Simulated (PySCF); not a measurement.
Level sweep

C3H6O2Si.
Geometry (PBE0-D3(BJ)/def2-SVP, Å), atoms numbered from 1 in this order:
```
atom  x, y, z in Å
C1     2.4005   -0.0836   -0.7766
C2     1.4206   -0.4842    0.0414
Si3    0.0422    0.6303    0.6055
C4    -1.6225   -0.2782    0.2467
O5    -1.7037   -1.4594    0.0261
O6    -2.6990    0.5203    0.2996
H7     2.4500    0.9398   -1.1660
H8     3.1998   -0.7600   -1.0995
H9     1.4154   -1.5253    0.3882
H10    0.0896    1.9380   -0.1113
H11    0.0630    0.8684    2.0812
H12   -3.4749   -0.0444    0.1335
```

PySCF, dipoles from the SCF density, polarisabilities from static response with core orbitals frozen. Geometry: PBE0-D3(BJ)/def2-SVP, one conformer, isolated molecule.

Task: Compare the levels for these properties.

Result: 

```
              level  μ (D)  α (au)  anisotropy (au)
      LDA/def2-SVPD  1.010   77.03            33.62
      PBE/def2-SVPD  0.986   76.03            33.57
    B3LYP/def2-SVPD  1.132   73.12            30.77
     PBE0/def2-SVPD  1.111   72.43            30.42
BHandHLYP/def2-SVPD  1.279   69.96            28.43
CAM-B3LYP/def2-SVPD  1.196   71.69            29.12
  wB97X-D/def2-SVPD  1.159   71.68            28.79
  LC-wPBE/def2-SVPD  1.165   69.96            27.85
       HF/def2-SVPD  1.455   67.12            26.58
        PBE0/6-31G*  0.833   58.63            31.87
      PBE0/def2-SVP  0.909   61.36            31.13
       PBE0/6-31+G*  1.062   67.95            29.62
   PBE0/aug-cc-pVDZ  1.089   73.94            31.16
     PBE0/def2-TZVP  0.997   69.06            31.53
    PBE0/def2-TZVPD  1.092   73.68            30.93
```

The anisotropy is √(½[(α1 − α2)² + (α2 − α3)² + (α3 − α1)²]). The dipole runs from 0.83 D (PBE0/6-31G*) to 1.45 D (HF/def2-SVPD). No reference polarisability is at hand; against PBE0 in the largest diffuse basis at hand (def2-TZVPD) the other PBE0 rows deviate by 6-31G* -20%, def2-SVP -17%, 6-31+G* -8%, def2-SVPD -2%, aug-cc-pVDZ 0%, def2-TZVP -6%. In one basis (def2-SVPD) the functionals order the polarisability from HF (lowest) to LDA (highest), a spread of 15%. With PBE0 the polarisability is 63.01 au without diffuse functions (mean of 6-31G*, def2-SVP and def2-TZVP) and 72.00 au with them (mean of 6-31+G*, def2-SVPD, aug-cc-pVDZ and def2-TZVPD).

Time and hardware: 15 timed runs behind this (inputs of 12 atoms) needed 9.2 s to 1.9 min of wall time each (median 64 s), on one thread of Arm Neoverse V1. For example: TDDFT PBE0/6-31G*, 9.2 s; TDDFT HF/def2-SVPD, 14 s; TDDFT PBE0/def2-TZVPD, 61 s; TDDFT LDA/def2-SVPD, 68 s; TDDFT wB97X-D/def2-SVPD, 74 s; TDDFT LC-wPBE/def2-SVPD, 1.9 min. The times give a sense of scale, and aren't a controlled comparison. The hosts were shared with other jobs, which can slow a run.
